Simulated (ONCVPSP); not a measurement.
u(r) = r·R(r): atom against pseudo-atom (Fr)

Columns: radius, all-electron u(r) and pseudo u(r) of the 6p shell (level -12.21 eV) of francium in the configuration [Xe] 4f14 5d10 6s2 6p6 7s1; PBE, scalar-relativistic, ONCV scheme, ONCVPSP 4.0.1.

| r (bohr) | all-electron | pseudo |
| --- | --- | --- |
| 0.200 | 0.0673 | 0.0174 |
| 0.400 | 0.0741 | 0.0686 |
| 0.600 | -0.3522 | 0.1499 |
| 0.800 | -0.3139 | 0.2546 |
| 1.000 | -0.0132 | 0.3727 |
| 1.200 | 0.3071 | 0.4915 |
| 1.400 | 0.5481 | 0.5974 |
| 1.600 | 0.6946 | 0.6784 |
| 1.800 | 0.7620 | 0.7271 |
| 2.000 | 0.7714 | 0.7411 |
| 2.200 | 0.7427 | 0.7237 |
| 2.400 | 0.6910 | 0.6819 |
| 2.600 | 0.6277 | 0.6245 |
| 2.800 | 0.5603 | 0.5595 |
| 3.000 | 0.4935 | 0.4935 |
| 3.200 | 0.4305 | 0.4305 |
| 3.400 | 0.3726 | 0.3726 |
| 3.600 | 0.3207 | 0.3207 |
| 3.800 | 0.2747 | 0.2747 |
| 4.000 | 0.2344 | 0.2344 |
| 4.200 | 0.1994 | 0.1994 |
| 4.400 | 0.1693 | 0.1692 |
| 4.600 | 0.1434 | 0.1434 |
| 4.800 | 0.1213 | 0.1213 |
| 5.000 | 0.1024 | 0.1024 |
| 5.200 | 0.0864 | 0.0864 |

(1) How many radial nodes do the two functions have?

(2) At about which radius was the pseudo-wave matched?

(3) Is the pseudo-wave norm-conserving?

Results:

(1) The all-electron 6p function has n − l − 1 = 4 (the table is too coarse to show those close to the nucleus); the pseudo-wave has 0, since the states of the same l below it are removed with the core.

(2) 3.25 bohr. The columns agree to 0.0005 from 3.00 bohr on; several derivatives are matched, so the curves merge somewhat inside the radius.

(3) Yes: the ONCV scheme keeps the norm inside the radius equal to the all-electron one, which fixes the energy derivative of the logarithmic derivative at the level.

The ONCVPSP run behind this needed 4.7 s on one thread (processor not recorded).
